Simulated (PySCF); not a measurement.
H$_{2}$Br$_{2}$GaN (SMILES [NH2][Ga]([Br])[Br]), singlet, geometry from GFN2-xTB (such geometries of metal compounds can be far from the true shape), atoms displaced at random by about 0.03 Å a coordinate.

Input for PySCF:
```python
from pyscf import gto, scf, dft

mol = gto.M(
    atom='''
Ga    0.475874   -0.206757    0.285504
Br   -1.333233   -1.584175    0.210227
Br    0.461192    1.903724   -0.706846
N     1.867055   -0.604158    1.301911
H     2.812035   -0.125884    1.324256
H     1.965820   -1.482283    1.724603
''',
    basis='sto-3g',
    charge=0,
    spin=0,
    verbose=3,
)

mf = dft.RKS(mol)
mf.xc = 'tpss'
mf.kernel()
g = mf.nuc_grad_method()
grad = g.kernel()
```

**Question.** What does this run give for the total energy, HOMO-LUMO gap, number of basis functions, nuclear repulsion energy, HOMO energy, Mulliken (on the basis functions themselves) charges in atom order?

**Answer.** 
The total energy is -7049.4913 Eh and the HOMO-LUMO gap is 1.04 eV. The number of basis functions is 61 and the nuclear repulsion energy is 837.3339 Eh. The HOMO energy comes out as -0.49 eV and the Mulliken (on the basis functions themselves) charges in atom order is Ga1 0.23, Br2 -0.07, Br3 -0.09, N4 -0.46, H5 0.19, H6 0.20.
